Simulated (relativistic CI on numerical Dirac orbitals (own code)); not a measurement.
One change at a time: Og LXXXI

Base calculation: Dirac-Coulomb-Breit CI, orbitals from a KLI potential per configuration, a model potential for QED, unscaled Slater integrals.

Configuration list (outside the closed core [Ar] 3d10): 4s2 4p6 4d2, 4s2 4p6 4d 4f, 4s2 4p5 4d3, 4s2 4p5 4d2 4f, 4s 4p6 4d3, 4s 4p6 4d2 4f, 4s2 4p6 4f 5s, 4s2 4p6 4d 5s, 4s2 4p6 4d 5p, 4s2 4p5 4d2 5s, 4s2 4p6 4d 5d, 4s2 4p6 4d 5f, 4s2 4p6 5s 5p, 4s2 4p6 4d 5g, 4s2 4p6 4d 6s, 4s2 4p6 4d 7s, 4s2 4p6 4f2, 4s2 4p5 4f3, 4s 4p6 4f3, 4p6 4d4, 4p5 4d5, 4p5 4d4 4f, 4s2 4p6 4f 5p, 4s2 4p5 4f2 5p, 4s 4p6 4f2 5p, 4s2 4p6 5s2, 4s2 4p5 4f 5s2, 4s 4p6 4f 5s2, 4s2 4p6 5p2, 4s2 4p5 4f 5p2, 4s 4p6 4f 5p2, 4s 4p6 4d 5s2, 4s 4p5 4d 4f 5s2, 4p6 4d 4f 5s2, 4p6 4d2 5s2, 4p5 4d3 5s2, 4p5 4d2 4f 5s2. Double excitations out of closed p, d and f shells are left out; levels of such configurations are missing from the list, as are those of other unlisted configurations, and high levels can miss mixing partners. These lack a partner that the ground configuration has and come out too high: 4s2 4p5 4d2 5s.

Variants: (1) valence Slater integrals scaled by 0.9; (2) configuration mixing switched off; (3) non-relativistic limit. Shifts of the energy above 4s2 4p6 4d2 3F_2, in eV, for the lowest level and the first level of each name with at least 55 % of one term (blank where a level changes its place among those of its configuration and J or its character, or is not in the variant):

| Level | Base | Δ(1) | Δ(2) | Δ(3) |
| --- | --- | --- | --- | --- |
| 4s2 4p6 4d2 3F_2 | 0.000 | 0.000 | 0.000 | 0.000 |
| 4s2 4p6 4d2 3P_0 | 18.351 | -1.721 | +0.406 | -8.422 |
| 4s2 4p6 4d2 3F_3 | 206.830 | +0.290 | +0.003 | -206.830 |
| 4s2 4p6 4d2 1G_4 | 217.702 | -0.803 | +0.299 |  |
| 4s2 4p6 4d2 3P_1 | 217.893 | -0.730 | +0.361 | -207.963 |
| 4s2 4p6 4d2 3F_4 | 419.770 | -0.014 | +0.142 |  |
| 4s2 4p6 4d2 1S_0 | 444.599 | -2.433 | -0.040 | -407.109 |
| 4s2 4p6 4d 4f 3H°_4 | 590.838 | +0.594 | -3.175 |  |
| 4s2 4p6 4d 4f 3H°_5 | 675.419 | -0.662 | -0.792 |  |
| 4s2 4p5 4d3 3I°_7 | 757.645 | +0.428 | -3.233 | -450.028 |

At this charge energies of transitions that change n are usually good to better than 1 %, and those within a shell (Δn = 0) to a few per cent.

Ionisation energy from the two ground configurations alone: base 6716.61 eV.

LS names give the leading component of a level, which can be under half, so a name can repeat, a term be missing and a line seem to break the LS rules.

Timing: 4 timed runs behind this needed 5.3 to 8 s of wall time each, on one thread of Intel Xeon Platinum 8488C (Sapphire Rapids). The hosts were shared, so the times are rough.
